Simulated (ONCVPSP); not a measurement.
**PBE ONCV dataset for Se, scalar-relativistic all-electron reference.**

ONCVPSP 4.0.1 input, shortened (lines: element, Z, core and valence counts, functional; n l f; lmax; l rc ep ncon nbas qcut; lloc lpopt rc5 dvloc0; l nproj debl; icmod fcfact rcfact), PBE, scalar-relativistic:

```
  Se 34.00    5    3        4      upf
    1    0    2.00
    2    0    2.00
    2    1    6.00
    3    0    2.00
    3    1    6.00
    3    2   10.00
    4    0    2.00
    4    1    4.00
    2
    0    1.35    0.00    4    7    5.40
    1    1.50    0.00    4    8    6.10
    2    0.55    0.00    3    7   18.60
    4    5    0.40    3.00
    0    2    1.00
    1    3    1.00
    2    2    1.20
    3    5.25    1.60
```

In the d channel the program set the typed energies aside and used -1.952, 0.250 Ha.

Problem. Does the generator finish with these settings?

Solution. Yes, a potential is produced and its reference levels are reproduced.

Problem. What does a ghost test show?

Solution. Ghosts flagged at negative energy: s at -180.9 eV, p at -188.7 eV, p at -129.6 eV; GHOST(+) flagged for s at 317.9 eV. A true bound ghost makes a file unfit for plane-wave use.

Its largest configuration-test error is -23 meV (3d10 4s2 4p1). 1 of 4 tests not solved or not reliable.

The ONCVPSP run behind this took 4.2 s (wall time) on one thread (processor not recorded).
